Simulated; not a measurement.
Ligand exchange: GaH2(CH3) + KOH → GaH2(OH) + CH3K

Species: GaH2(CH3), singlet; KOH `[OH][K]`, singlet; GaH2(OH), singlet; CH3K `[CH3][K]`, singlet. The partners trade CH3 for OH: Ga–CH3 and K–OH bonds give way to Ga–OH and K–CH3.

Shapes, held fixed at every level: PBE0-D4/def2-TZVP. Programs: an electronic-structure code. Electronic energies: no zero-point or thermal term.

```csv
level,kind,ΔE (kJ/mol),less CCSD(T)/def2-TZVPP,core time (sum over the molecules)
SPW92/def2-TZVPP,LDA,+68.0,-0.2,5.9 s
PBE-D4/def2-TZVPP,GGA,+66.0,-2.2,14 s
B3LYP-D4/def2-TZVPP,global hybrid,+71.3,+3.1,16 s
r2SCAN0-D4/def2-TZVPP,global hybrid,+81.0,+12.8,20 s
wB97M-V/def2-TZVPP,range-separated hybrid,+75.3,+7.1,51 s
CCSD/def2-SVP,coupled cluster or CI,+61.4,-6.8,–
CCSD/def2-TZVPP,coupled cluster or CI,+71.7,+3.5,–
CCSD(T)/def2-TZVPP,coupled cluster or CI,+68.2,0.0,68 s
```

The highest level, CCSD(T)/def2-TZVPP, gives ΔE = +68.2 kJ/mol; the levels span +61.4 to +81.0. The column of differences is taken from that level and isn't an error. No measured value is set beside it here. Relativity is left out for Ga. Outer-core shells of Ga, K are correlated, in sets that cover them unevenly. Core time is wall time times threads, on shared x86 and Arm servers, and rough.

Run times: 31 timed runs behind this (inputs of 3 to 7 atoms) took 0.45 to 75 s of wall time each (median 2.2 s), on 2 threads (processor not recorded). Among them: CCSD(T)/def2-SVP single point (4 runs, 3 to 7 atoms), 0.45 to 1.7 s each; PBE0-D4/def2-TZVP vibrational analysis (3 runs, 3 to 5 atoms), 11 to 75 s each. Each time covers all that its run computed. The program was a development build.
